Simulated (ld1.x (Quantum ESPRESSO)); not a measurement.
## Pseudopotential generation for chromium (Cr): ultrasoft, PBE, scalar-relativistic.

| Property | Result |
| --- | --- |
| Element | chromium (Cr) |
| Generator | ld1.x (Quantum ESPRESSO) 7.5 |
| Type | ultrasoft |
| Functional | PBE |
| Relativity | scalar-relativistic |
| Frozen core | [Ne] |
| Valence charge | 14 |
| Reference configuration | 3s2 3p6 3d5 4s0.5 4p0.5 |
| Partial waves | 3s (bound): rcut 1.20, rcutus 1.55 bohr; 4s (bound): rcut 1.20, rcutus 1.55 bohr; 3p (bound): rcut 1.35, rcutus 1.50 bohr; 4p (bound): rcut 1.35, rcutus 1.50 bohr; 3d (bound): rcut 1.25, rcutus 1.45 bohr; 3d channel at 0.65 Ry: rcut 1.25, rcutus 1.45 bohr |
| Local potential | all-electron potential smoothed inside 1.45 bohr (lloc = -1) |
| Core correction | Bessel-smoothed model core inside 1.00 bohr |
| Augmentation charge | PSQ, inside the norm-conserving radii |

All-electron outer shells of the reference configuration (PBE, scalar-relativistic, ld1.x):

```
shell  level (eV)  outermost node (bohr)  outermost maximum (bohr)
   2s     -667.81                   0.09                      0.24
   2p     -561.37                      –                      0.20
   3s      -74.72                   0.36                      0.78
   3p      -46.18                   0.33                      0.80
   4s       -4.51                   1.12                      2.71
   3d       -3.62                      –                      0.84
   4p       -1.39                   1.25                      3.85
```

Question: Does this generation succeed?

Answer: No. ld1.x (Quantum ESPRESSO) 7.5 stopped with "chargeps: negative rho": the spherical valence density built from the smooth waves and the augmentation charge turned negative at some radius.

The run behind this lasted 0.11 s of wall time on one thread (processor not recorded).
